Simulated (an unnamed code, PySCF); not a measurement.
System: H₂F₂, net charge 0, singlet state. 
Structure (B3LYP-D3(BJ)/def2-TZVP (unnamed code) minimum search):
SMILES: F.F
```xyz
4

F      0.0522    -0.1126    -1.4136
H     -0.0002    -0.2197    -0.4895
F     -0.0549     0.0342     1.2965
H      0.0239     0.9251     1.5435
```
Charge 0, spin multiplicity 1.

Quantity: vertical ionisation energy (to the doublet state of charge +1; each state is the SCF solution reached for its spin), in eV. Valence correlation only, unless marked. Open shells are spin-unrestricted. Spin-orbit coupling is left out. No relativistic terms. CBS(X,Y): correlation extrapolated as X^-3; Hartree-Fock from the larger set. The bracket is a focal-point correction in the basis named.

```csv
level,program,vertical ionisation energy (eV),minus last row
HF/def2-QZVPPD,unnamed code,13.51,-1.94
BHLYP/def2-TZVPD,unnamed code,15.04,-0.41
MP2/def2-QZVPPD,unnamed code,15.60,0.15
SCS-MP2/def2-SVPD,unnamed code,15.38,-0.07
"RI-MP2/CBS(def2-TZVPPD,def2-QZVPPD)+[CCSD(T)-MP2]/def2-TZVPPD",unnamed code,15.45,0.00
"RI-MP2/CBS(def2-TZVPPD,def2-QZVPPD)+[CCSD(T)-MP2]/def2-QZVPPD",unnamed code,15.45,0.00
"CCSD(T)/CBS(def2-TZVPPD,def2-QZVPPD)",unnamed code,15.45,0.00
```

For comparison, minus the highest occupied orbital energy (PySCF): 9.26 eV at M06-L/def2-TZVPD, 17.01 eV at HF/def2-TZVPD, 12.23 eV at MN15/def2-TZVPD.
